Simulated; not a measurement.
input.yaml

```yaml
crystal:
  periodic: [false, false, false]
  atoms:
    - { symbol: F, position_ang: [-1.799889, 1.328531, -0.025755] }
    - { symbol: Al, position_ang: [-0.245827, 1.050447, -0.403832] }
    - { symbol: C, position_ang: [0.666004, -0.243176, 0.614116] }
    - { symbol: S, position_ang: [-0.007197, -1.327217, -0.75642] }
    - { symbol: H, position_ang: [0.443671, 1.80342, -1.47222] }
    - { symbol: H, position_ang: [0.320904, -0.619199, 1.574507] }
    - { symbol: H, position_ang: [1.751448, -0.307765, 0.574791] }
    - { symbol: H, position_ang: [-1.129104, -1.68504, -0.105187] }
magnetization:
  spin_polarized: true
basis:
  gaussian: { orbitals: STO-3G }
hamiltonian:
  xc: { name: BHLYP }
md:
  timestep: 0.5
  n_steps: 100
  ensemble: nve
  temperature: 300.0
  initial_velocities: maxwell_boltzmann
  seed: 213681
  masses: [{ species: H, mass: 10.0 }]
```

Launched with:

```bash
$ dft run input.yaml --threads 1 --pin off --max-ram 2048MiB --backend cpu --events-out ev --progress --plain --runs-dir out
```

Hardware: 1 thread of Intel(R) Xeon(R) Processor @ 2.70GHz, on a shared host.

Roughly how long does this run take, and how much memory?

4.5 min, with a peak of 0.13 GiB, for 101 ionic steps.
